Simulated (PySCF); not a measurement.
## Telling isomers of C6H10N2 apart by NMR

- GFN2-xTB geometry
- PBE0/pcSseg-1 with gauge-including orbitals
- run in PySCF 2.14.0 with density-fitted response routines
- equivalent nuclei averaged, one computed conformer, non-relativistic Hamiltonian, in vacuum

References, each an isolated molecule treated in the same way: ¹H (σ = 31.72 ppm) and ¹³C (σ = 186.93 ppm) vs TMS. Where no couplings were computed, multiplicities follow the n + 1 count of equivalent neighbours, and m marks all less simple cases (inequivalent or close neighbours, rings, F or P nearby). Shifts are as computed. Against solution values, carbons near 30 ppm lie about +3 ppm off and those near 130 ppm about +5 ppm. Of 1211 compounds with measured shifts, 218 miss one by over three times the rms of a fit or turn the order of signals round; such compounds aren't used in these exercises. OH and NH positions are gas-phase values without hydrogen bonding to other molecules.

(1) Tabulate the signals of `C=CN1C[C@H](C)C=N1`, `Cc1cnn(C)c1C`, `CCc1cc(C)[nH]n1` and their relative energies.

(2) What is the quickest way to tell C=CN1C[C@H](C)C=N1 from CCc1cc(C)[nH]n1?

(3) What is the quickest way to tell C=CN1C[C@H](C)C=N1 from Cc1cnn(C)c1C?

(4) What is the quickest way to tell Cc1cnn(C)c1C from CCc1cc(C)[nH]n1?

Results:

(1) 
| SMILES | carbon types | δC | δH | E rel. (kcal/mol) |
| --- | --- | --- | --- | --- |
| C=CN1C[C@H](C)C=N1 | 3×CH 2×CH2 1×CH3 | 141.7, 141.5, 82.0, 53.7, 44.0, 22.1 | 7.15 (m, 1H), 6.16 (d, 1H), 3.93 (m, 1H), 3.68 (m, 1H), 3.56 (m, 1H), 3.19 (m, 1H), 2.99 (m, 1H), 1.18 (d, 3H) | 33.5 |
| Cc1cnn(C)c1C | 2×C 1×CH 3×CH3 | 141.1, 137.8, 119.1, 38.0, 11.4, 11.2 | 7.17 (s, 1H), 3.84 (s, 3H), 2.29 (s, 3H), 2.18 (s, 3H) | 2.6 |
| CCc1cc(C)[nH]n1 | 2×C 1×CH 1×CH2 2×CH3 | 159.3, 142.1, 107.9, 26.6, 19.7, 12.6 | 8.81 (br s, 1H), 5.97 (s, 1H), 2.68 (q, 2H), 2.40 (s, 3H), 1.20 (t, 3H) | 0.0 |

Energies are electronic energies at PBE0/pcSseg-1 on these geometries, without zero-point or thermal terms, each for the one conformer computed, which needn't be the lowest.

(2) Both give the same number of carbon signals, but DEPT or the intensities differ. The first has an sp3 CH in a ring at 44.0 ppm, the second a substituted aromatic carbon next to a ring nitrogen (C) at 159.3 ppm. Their most deshielded carbons lie at 141.7 and 159.3 ppm. In the proton spectra the most deshielded non-exchanging signals are 7.15 (m, 1H) and 5.97 (s, 1H).

(3) Both give the same number of carbon signals, but DEPT or the intensities differ. The first has a β carbon of an enol-ether or enamine type C=C (CH2) at 82.0 ppm, the second a substituted aromatic carbon next to a ring nitrogen (C) at 137.8 ppm. Their most deshielded carbons lie at 141.7 and 141.1 ppm.

(4) Both give the same number of carbon signals, but DEPT or the intensities differ. The first has an aromatic CH next to a ring nitrogen at 141.1 ppm, the second an sp3 CH2 on an aromatic ring at 26.6 ppm. Their most deshielded carbons lie at 141.1 and 159.3 ppm. In the proton spectra the most deshielded non-exchanging signals are 7.17 (s, 1H) and 5.97 (s, 1H).

Run times: 3 timed runs behind this (PBE0/pcSseg-1 NMR shielding; inputs of 18 atoms) took 35 to 83 s of wall time each, on one thread of Intel Xeon Platinum 8488C (where recorded). Some hosts were shared with other jobs.
